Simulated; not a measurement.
Reaction (formal exchange of groups at the Hf–Cl bond): `C[O][Hf]1234([Cl])([N](C)C)[C@H]5[C@@H]1[C@@H]2[C@@H]3[C@H]54` + CH₄ → `C[O][Hf]1234([CH3])([N](C)C)[C@H]5[C@@H]1[C@@H]2[C@@H]3[C@H]54` + HCl

Gas-phase electronic energies from the program, PBE0-D4/def2-TZVP geometries. CCSD(T)/CBS adds triple-zeta CCSD(T) − MP2 to the extrapolated MP2 energy (def2 sets, frozen cores). This one scheme is used for every species. DFT in def2-TZVPP. B3LYP here is the variant with VWN-RPA as its local correlation; programs differ in this. Elements past krypton have def2 core potentials. For Hf outer-core shells are correlated without core-valence functions, which leaves a few kJ/mol of doubt a bond. Each species was taken in one conformer, which may not be the lowest.

```json
{"level": "B3LYP-D4", "ΔE (kcal/mol)": "53.6"}
{"level": "B3LYP", "ΔE (kcal/mol)": "53.5"}
{"level": "r2SCAN0", "ΔE (kcal/mol)": "54.0"}
{"level": "HF/def2-SVP", "ΔE (kcal/mol)": "61.1"}
```

What does CCSD(T)/CBS give? (An estimate is asked.)

The calculation gave: +51.7 kcal/mol. The listed levels differ from it by 1.9, 1.8, 2.3, 9.4 kcal/mol.

Largest T1 diagnostic among the species: 0.014.

From PBE to PBE0 (25 % exact exchange), in def2-TZVPP and without D4, ΔE moves by +1.0 kcal/mol. At CCSD(T), def2-SVP lies +3.6 kcal/mol from the extrapolated value and def2-TZVPP −0.3 kcal/mol. In def2-TZVPP, CCSD(T) changes the Hartree–Fock value by −6.2 kcal/mol (the triples alone add −0.2 kcal/mol) and MP2 changes it by −4.8 kcal/mol.

CCSD(T)/CBS has its own doubt, a few kJ/mol and more with outer-core shells, so smaller differences from it don't rank the levels.

Wall-clock times of runs on species here (2 to 29 atoms): PBE0-D4/def2-TZVP vibrational analysis (2 runs), 1.5 to 1.7 s each on 2 threads; CCSD(T)/def2-TZVPP single point (4 runs), 0.25 s to 3.2 min each on 2 to 11 threads, plus one NVIDIA H100 GPU for 2 of the runs. The processor was AMD EPYC 7R13 (where recorded). Some hosts were shared with other jobs. The program was a development build.
